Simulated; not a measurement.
Total energies of cis-HfF2(guanMe)2 (C10H24F2HfN6) from the program at PBE-D4/def2-TZVP, gas phase (1 Eh = 27.2114 eV = 2625.5 kJ/mol). The reference geometry is relaxed at r2SCAN-D4/def2-SVP.

```
                 state                       geometry  energy (Eh)
      charge 0 singlet                      reference   -971.31666
      charge 1 doublet                      reference   -971.06311
      charge 1 doublet  relaxed at r2SCAN-D4/def2-SVP   -971.07220
     charge -1 doublet                      reference   -971.28327
free Hf atom (triplet)                              –    -47.87200
 free F atom (doublet)                              –    -99.66912
 free N atom (quartet)                              –    -54.53214
 free C atom (triplet)                              –    -37.79597
 free H atom (doublet)                              –     -0.49962
```

In the def2 sets Hf takes a core potential; there is no spin–orbit coupling. Single mean-field runs in def2-TZVP are fitted with def2-universal-jkfit.

(1) Work out the vertical ionisation energy to the doublet.

(2) Work out the vertical electron affinity, to the doublet.

(3) Give the fundamental gap IE − EA, the Mulliken electronegativity (IE + EA)/2 and the hardness (IE − EA)/2.

(4) How much does the charge 1 doublet relax, and what is the adiabatic ionisation energy?

(5) What is the binding energy per atom against free atoms?

(1) E(charge 1 doublet) − E(charge 0 singlet) = -971.06311 − (-971.31666) = 0.25355 Eh = 6.90 eV. For comparison, −ε of the highest occupied level is 4.77 eV at this level, 2.13 eV less.

(2) E(charge 0 singlet) − E(charge -1 doublet) = -971.31666 − (-971.28327) = -0.03339 Eh = -0.91 eV; negative, so the extra electron isn't bound. The basis lacks diffuse functions, which makes affinities too small.

(3) From the values in Eh: IE − EA = 0.25355 − (-0.03339) = 0.28694 Eh = 7.81 eV; (IE + EA)/2 = 3.00 eV; (IE − EA)/2 = 3.90 eV. The HOMO–LUMO gap of the same run is 3.89 eV, 3.92 eV smaller than the fundamental gap.

(4) Relaxation: -971.06311 − (-971.07220) = 0.00909 Eh = 0.25 eV. Adiabatic ionisation energy: 0.24446 Eh = 6.65 eV, without zero-point energy. 

(5) Atoms: 1 × (-47.87200) + 2 × (-99.66912) + 6 × (-54.53214) + 10 × (-37.79597) + 24 × (-0.49962) = -964.35366 Eh. Binding: -964.35366 − (-971.31666) = 6.96300 Eh = 189.47 eV, or 4.41 eV for each of 43 atoms (no zero-point energy, no counterpoise term).

At PBE-D4/def2-TZVP the highest occupied level of the charge -1 doublet lies above zero (up to 2.54 eV). By energy differences it is unbound by 0.91 eV (vertical, against the charge 0 singlet, at PBE-D4/def2-TZVP) and held by the finite basis.

Run times: 4 timed runs behind this (PBE-D4/def2-TZVP single point; inputs of 43 atoms) needed 9 to 16 s of wall time each, on one NVIDIA H100 GPU, with 2 threads of AMD EPYC 7R13. Launch command: `dft run in.yaml --threads 2 --pin off --events-out ev --progress --plain --max-ram 32768MiB --backend cuda --devices 0, --max-vram 18GiB`. The hosts and some GPUs were shared, so the times are rough. The program was a development build.
